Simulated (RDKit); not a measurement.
Input file for RDKit: UFF on CH3FOSi (SMILES CO[Si]F), a point of a torsion scan.

```python
from rdkit import Chem
from rdkit.Chem import AllChem, rdDetermineBonds

blocks = [
'''7

C    -0.85253492   -0.03932434    0.11882995
O     0.30925929    0.72595974    0.04516551
Si    1.89198120    0.66362331   -0.20210038
F     2.35748124   -0.33917694    1.01682276
H    -1.12914327   -0.37748177   -0.88368433
H    -1.65276930    0.58485038    0.52083124
H    -0.71387635   -0.90959574    0.76613344
''',
]
mol = None
for b in blocks:
    f = Chem.MolFromXYZBlock(b)
    rdDetermineBonds.DetermineBonds(f, charge=0)
    mol = f if mol is None else Chem.CombineMols(mol, f)
Chem.SanitizeMol(mol)
print(Chem.MolToSmiles(Chem.RemoveHs(mol)))
ff = AllChem.UFFGetMoleculeForceField(mol, vdwThresh=100.0, ignoreInterfragInteractions=False)
e = ff.CalcEnergy()
print(f'UFF energy {e:.6f} kcal/mol')
```

The log:

```
UFFTYPER: Warning: hybridization set to SP3 for atom 2
UFFTYPER: Unrecognized charge state for atom: 2
C/[O+]=[Si-]\F
UFF energy 54.258585 kcal/mol
```

The run finished, but RDKit read the geometry as a zwitterion with an O=Si double bond, not as the neutral silylene CO[Si]F. UFF has no parameters for silicon (atom 2) in this charge state, so the energy can't be trusted.

Cost: about 0.020 core-seconds (a rough figure).
